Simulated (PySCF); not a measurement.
Input for PySCF:
```python
from pyscf import gto, scf, dft

mol = gto.Mole()
mol.atom = '''
    Se    0.000000    0.000000   -2.814011
    Cl    0.000000    0.000000    1.407005
'''
mol.basis = 'def2-tzvp'
mol.charge = 0
mol.spin = 1
mol.verbose = 4
mol.build()

mf = dft.UKS(mol)
mf.xc = 'r2scan'
mf.kernel()
```

Q: What nuclear repulsion energy does R2SCAN/def2-TZVP in PySCF give?

A: 72.4623 Eh

Q: Estimate the Mulliken (on the basis functions themselves) charges in atom order that R2SCAN/def2-TZVP returns for this input.

A: Se1 0.09, Cl2 -0.09

Q: Estimate the <S^2> that R2SCAN/def2-TZVP returns for this input.

A: 1.760

The Se–Cl bond is stretched here to about twice its usual length. The SCF converged on a broken-symmetry state, whose <S^2> is far above that of a pure doublet. The charges and <S^2> belong to this state, which isn't shown to be the lowest.
